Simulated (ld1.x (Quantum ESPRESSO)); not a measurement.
**Po (Z = 84): one change to a TM potential, before and after**

polonium, norm-conserving Troullier–Martins (Kleinman–Bylander form), made with ld1.x (Quantum ESPRESSO) 7.5 (PBEsol, fully relativistic). Core [Xe] 4f14 5d10, reference 6s2 6p3 (charge +1). Waves: 6s (bound): rc 1.70 bohr; 6p (bound): rc 1.75 bohr; 6d channel at 0.35 Ry: rc 1.65 bohr. Local part: all-electron potential smoothed inside 1.60 bohr (lloc = -1). Core correction: a·sin(br)/r model core inside 1.40 bohr.

Open shells are filled in proportion to 2j + 1 (rel_dist='average').

All-electron outer shells of the reference configuration (PBEsol, scalar-relativistic, ld1.x):

| shell | level (eV) | outermost node (bohr) | outermost maximum (bohr) |
| --- | --- | --- | --- |
| 6s | -25.06 | 0.96 | 1.77 |
| 6p | -13.02 | 1.10 | 2.24 |

Change: scalar-relativistic.

Cutoffs: the cutoffs (Ry, on a coarse ladder) from which the occupation-weighted sum of valence levels, in a spherical-Bessel basis at the reference potential, stays within 10 and 1 mRy of its value at 400 Ry; they do not see the model core or the augmentation charge, which bear on the density cutoff. Errors are all-electron minus pseudo energies relative to the spin-unpolarised reference configuration.

Task: Predict the effect on cutoff, ghosts and configuration errors.

Result: The potential gets neither clearly harder nor softer (40 Ry and 90 Ry → 40 Ry and 90 Ry); both files keep a bound ghost (d, p, s); the number of tests that count goes from 7 to 5; of the 5 tests that both files solve, the error grows in 4 and shrinks in 0 by more than 15 % and 0.3 meV (median size 29.2 → 80.8 meV).

| quantity | base | changed |
| --- | --- | --- |
| cutoff, loose | 40 Ry | 40 Ry |
| cutoff, tight | 90 Ry | 90 Ry |
| bound ghosts | s, d3/2, d5/2, p3/2, p1/2 | s, d, p |
| tests counted (converged, no solver errors) | 7 of 7 | 5 of 7 |
| error for 6s2 6p2, meV [ΔE 17.25 → 17.05 eV] | -29 | -67 |
| error for 6s2 6p1, meV [ΔE 43.06 → 42.62 eV] | -121 | -207 |
| error for 6s0 6p6, meV [ΔE 13.29 → 14.06 eV] | -54 | -156 |
| error for 6s1 6p5, meV [ΔE 1.78 → 2.24 eV] | -9.1 | -8.8 |
| error for 6s1 6p4, meV [ΔE 11.90 → 12.19 eV] | -28 | -81 |
| s: phases at 1.89 bohr within 0.05 rad from the reference energy up to (Ry; the scan ends near 5) | 4.2 | 4.3 |

Changed file: Tests not counted: 6s2 6p4 (solver errors, printed error -166 eV); 6s2 6p3.5 (pseudo-atom not self-consistent, printed error +663 meV). A true bound ghost makes a file unfit for plane-wave use even where its test errors are small: the radial tests pick states by their node count and pass the ghost by. Where a test does run into it, the solver fails or the error is huge.

The phases are scanned on a grid, which can step over a narrow ghost, so a range of agreement may be shorter than given.

Of two timed runs behind this, the shorter took 2.1 s of wall time and the longer 2.5 s, on one thread (processor not recorded).
